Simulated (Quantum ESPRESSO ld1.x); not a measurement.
Task: The aim is the plutonium ion Pu+ in [Rn] 5f6 7s1. This ld1.x (Quantum ESPRESSO 7.5) run was made with `OMP_NUM_THREADS=1 ld1.x < ld1.in > ld1.out`. Can the result be used? Name any fault.

```
 &input
    zed=94.0,
    iswitch=1,
    rel=1,
    lsd=1,
    dft='PZ',
    config='[Rn] 5f6 7s1',
    beta=1.5,
    prefix='ld1',
    max_out_wfc=37,
    file_charge='ld1.rho',
 /
```

Output (excerpt):

```
     Program LD1 v.7.5 starts

     --------------------------- All-electron run ----------------------------

     scalar relativistic calculation

     atomic number is 94.00
     dft =PZ   lsd =1 sic =0 latt =0  beta=1.50 tr2=1.0E-14
     Exchange-correlation= PZ
                           (   1   1   0   0   0   0   0)
     mesh =2145 r(mesh) = 100.35413 a.u. xmin = -8.00 dx = 0.00800
     1 Ry =  13.60569312 eV, c = 137.03599908

     n l     nl                  e(Ry)          e(Ha)          e(eV)
     1 0     1S 1( 1.00)     -8990.7819     -4495.3909   -122325.8191
     2 0     2S 1( 1.00)     -1695.2609      -847.6305    -23065.2001
     2 1     2P 1( 3.00)     -1396.8841      -698.4421    -19005.5766
     3 0     3S 1( 1.00)      -431.1981      -215.5990     -5866.7486
     3 1     3P 1( 3.00)      -348.8791      -174.4395     -4746.7419
     4 0     4S 1( 1.00)      -111.4188       -55.7094     -1515.9293
     4 1     4P 1( 3.00)       -84.5676       -42.2838     -1150.6007
     3 2     3D 1( 5.00)      -280.0499      -140.0250     -3810.2731
     5 0     5S 1( 1.00)       -25.2826       -12.6413      -343.9869
     5 1     5P 1( 3.00)       -16.8828        -8.4414      -229.7027
     4 2     4D 1( 5.00)       -58.4590       -29.2295      -795.3758
     6 0     6S 1( 1.00)        -4.1511        -2.0755       -56.4783
     5 2     5D 1( 5.00)        -8.3047        -4.1523      -112.9906
     4 3     4F 1( 7.00)       -31.0651       -15.5326      -422.6624
     6 1     6P 1( 3.00)        -2.1735        -1.0868       -29.5723
     5 3     5F 1( 6.00)        -0.6797        -0.3398        -9.2477
     7 0     7S 1( 1.00)        -0.7055        -0.3527        -9.5988
     1 0     1S 2( 1.00)     -8990.7814     -4495.3907   -122325.8121
     2 0     2S 2( 1.00)     -1695.2584      -847.6292    -23065.1661
     2 1     2P 2( 3.00)     -1396.8818      -698.4409    -19005.5458
     3 0     3S 2( 1.00)      -431.1577      -215.5788     -5866.1993
     3 1     3P 2( 3.00)      -348.8373      -174.4187     -4746.1734
     4 0     4S 2( 1.00)      -111.3883       -55.6941     -1515.5146
     4 1     4P 2( 3.00)       -84.5394       -42.2697     -1150.2172
     3 2     3D 2( 5.00)      -280.0162      -140.0081     -3809.8139
     5 0     5S 2( 1.00)       -25.1467       -12.5734      -342.1390
     5 1     5P 2( 3.00)       -16.7102        -8.3551      -227.3532
     4 2     4D 2( 5.00)       -58.4282       -29.2141      -794.9565
     6 0     6S 2( 1.00)        -3.9377        -1.9689       -53.5756
     5 2     5D 2( 5.00)        -8.0962        -4.0481      -110.1547
     4 3     4F 2( 7.00)       -31.0221       -15.5110      -422.0766
     6 1     6P 2( 3.00)        -2.0034        -1.0017       -27.2580
     5 3     5F 2( 0.00)        -0.4715        -0.2358        -6.4151
     7 0     7S 2( 0.00)        -0.6174        -0.3087        -8.4004

     final scf error:  5.4E-15 reached in  29 iterations

     Etot =  -59112.774314 Ry,  -29556.387157 Ha, -804270.266966 eV
     Total magnetization:    7.00 Bohr mag.

     Ekin =   70269.514798 Ry,   35134.757399 Ha,  956065.454241 eV
     Encl = -150337.834611 Ry,  -75168.917306 Ha,-2045450.442497 eV
     Eh   =   21908.501234 Ry,   10954.250617 Ha,  298080.344578 eV
     Exc  =    -952.955735 Ry,    -476.477867 Ha,  -12965.623287 eV
```

Result: Yes, it can be used (harmless). The line at issue: beta=1.5. The Broyden-type mixing copes: 29 iterations against 41, same energy.

Run times: two timed runs behind this took 1.1 s of wall time each, on one thread of Intel Xeon at 2.6 GHz. The hosts were shared with other jobs, which can slow a run.
